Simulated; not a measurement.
H2N, charge -1, singlet, at a GFN2-xTB geometry (a state made from the parent by changing its charge) (a gas-phase anion, which may not be bound at this level), atoms displaced at random by about 0.08 Å a coordinate; HF/cc-pVDZ, gradient run with an electronic-structure code.

Here is a job for the program.
Input:
```yaml
crystal:
  periodic: [false, false, false]
  atoms:
    - {symbol: N, position_ang: [-0.12586004, 0.16521066, -0.03650494]}
    - {symbol: H, position_ang: [-0.82952522, -0.52553069, -0.15317912]}
    - {symbol: H, position_ang: [0.88000148, -0.54483517, 0.07152193]}
basis:
  gaussian:
    orbitals: cc-pVDZ
hamiltonian:
  xc: hf
total_charge: -1
output: {forces: true}
```

Question: Write the output that the program gives for this input, abridged.

Answer: 
```
Functional definition: HF
225 factors; integrals over basis functions are off by at most 1.5e-3 eV
mean field evaluation 1: about -1508.6953 eV, gradient 1.2e1 eV
mean field evaluation 2: about -1508.6960 eV, gradient 1.2e1 eV
mean field evaluation 4: about -1509.1853 eV, gradient 1.2e0 eV
mean field evaluation 8: about -1509.1927 eV, gradient 2.8e-2 eV
mean field -1509.19275101 eV, -55.4618106319 hartree, gradient 3.7e-5 eV, S^2 0.000000; 0 other end points of the search recorded, 0 dependent functions left out
the calculation of the forces begins
reference -1509.19275101 eV, -55.4618106319 hartree; 5, 5 occupied and 19, 19 virtual orbitals, 225 factors
Total energy: -1509.19275101 eV, -55.4618106319 hartree
Atom 0 at    -0.125860     0.165211    -0.036505 Å, force     4.232797    -0.138396     0.553225 eV/Å
Atom 1 at    -0.829525    -0.525531    -0.153179 Å, force    -0.944754    -1.665978    -0.182214 eV/Å
Atom 2 at     0.880001    -0.544835     0.071522 Å, force    -3.288043     1.804374    -0.371011 eV/Å
Dipole moment:    -0.139034    -0.248099    -0.026917 e Å
```
